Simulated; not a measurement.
Reaction (formal hydrolysis of the Sn–Cl bond): `C[N](C)[Sn]([Cl])([N](C)C)[N](C)C` + H₂O → `C[N](C)[Sn]([OH])([N](C)C)[N](C)C` + HCl

Calculated with an electronic-structure code (gas phase, PBE0-D4/def2-TZVP geometries, no zero-point term in ΔE). CBS: MP2 limit from def2 TZ/QZ plus the TZ coupled-cluster correction, frozen cores. This one scheme is used for every species. Functionals use def2-TZVPP. B3LYP here is the variant with VWN-RPA as its local correlation; programs differ in this. def2 core potentials past Kr. For Sn outer-core shells are correlated without core-valence functions, which leaves a few kJ/mol of doubt a bond. One conformer a species, not always the lowest.

| level | ΔE (kcal/mol) | difference from CCSD(T)/CBS |
| --- | --- | --- |
| BLYP-D4 | 17.7 | -1.4 |
| BHLYP-D4 | 20.0 | 0.9 |
| ωB97M-V | 18.5 | -0.6 |
| PBE | 17.6 | -1.5 |
| BLYP | 16.2 | -2.9 |
| r2SCAN | 18.3 | -0.8 |
| PBE0 | 19.0 | -0.1 |
| B3LYP | 17.4 | -1.7 |
| LC-ωPBE | 17.3 | -1.8 |
| RPA@PBE/def2-TZVPP | 15.9 | -3.2 |
| CCSD(T)/CBS | 19.1 | 0 |

Largest T1 diagnostic among the species: 0.012.

The D4 term adds +1.3 kcal/mol with B3LYP and +0.8 kcal/mol with PBE0; it sums over pairs of atoms, weighted by their polarisabilities, and B3LYP, whose exchange is more repulsive, gets the larger term. From PBE to PBE0 (25 % exact exchange), in def2-TZVPP and without D4, ΔE moves by +1.3 kcal/mol.

CCSD(T)/CBS has its own doubt, a few kJ/mol and more with outer-core shells, so smaller differences from it don't rank the levels.

Wall-clock times of runs on species here (2 to 30 atoms): PBE0-D4/def2-TZVP vibrational analysis (2 runs), 0.8 to 1.5 s each on 2 threads; CCSD(T)/def2-TZVPP single point (4 runs), 0.25 s to 2.1 min each on 2 to 11 threads, plus one NVIDIA H100 GPU for 2 of the runs. The processor was AMD EPYC 7R13 (where recorded). Some hosts were shared with other jobs. The program was a development build.
